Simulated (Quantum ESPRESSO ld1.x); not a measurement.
Results of a calculation; reference values are marked as such.
Valence configurations of the polonium ion Po2+. Level of theory: Dirac Kohn-Sham, PBE, spin-unpolarised, spherical densities, point nucleus; open shells fill j = l - 1/2 first (ld1.x of Quantum ESPRESSO 7.5). Energies are relative to [Hg] 6p2; eigenvalues in eV.

[Hg] 6p2: E (eV) 0.000; e(4f5/2) -193.12; e(4f7/2) -187.14; e(5d3/2) -52.373; e(5d5/2) -48.918; e(6p1/2) -22.898
[Xe] 4f13.5 5d10 6s2 6p2.5: E (eV) 86.128; e(4f5/2) -203.88; e(4f7/2) -197.82; e(5d3/2) -56.114; e(5d5/2) -52.491; e(6p1/2) -24.028
[Xe] 4f14 5d9 6s2 6p3: E (eV) 30.885; e(4f5/2) -200.08; e(4f7/2) -194.10; e(5d3/2) -57.598; e(5d5/2) -54.002; e(6p1/2) -24.912
[Xe] 4f14 5d10 6s1 6p3: E (eV) 13.576; e(4f5/2) -195.16; e(4f7/2) -189.18; e(5d3/2) -54.245; e(5d5/2) -50.766; e(6p1/2) -23.936
[Xe] 4f14 5d10 6p4: E (eV) 27.459; e(4f5/2) -197.15; e(4f7/2) -191.17; e(5d3/2) -56.052; e(5d5/2) -52.548; e(6p1/2) -24.922
[Xe] 4f12 5d10 6s2 6p4: E (eV) 374.36; e(4f5/2) -237.03; e(4f7/2) -230.72; e(5d3/2) -67.587; e(5d5/2) -63.453; e(6p1/2) -27.335
[Xe] 4f13 5d10 6s2 6p3: E (eV) 177.18; e(4f5/2) -214.78; e(4f7/2) -208.64; e(5d3/2) -59.898; e(5d5/2) -56.105; e(6p1/2) -25.143

NIST lists [Hg] 6p2 as the ground configuration; this level of theory agrees among the configurations tried. The energies are those of spherical spin-averaged densities, not of single terms.

Run times: 7 timed runs behind this needed 0.77 to 0.9 s of wall time each (median 0.79 s), on one thread (processor not recorded).
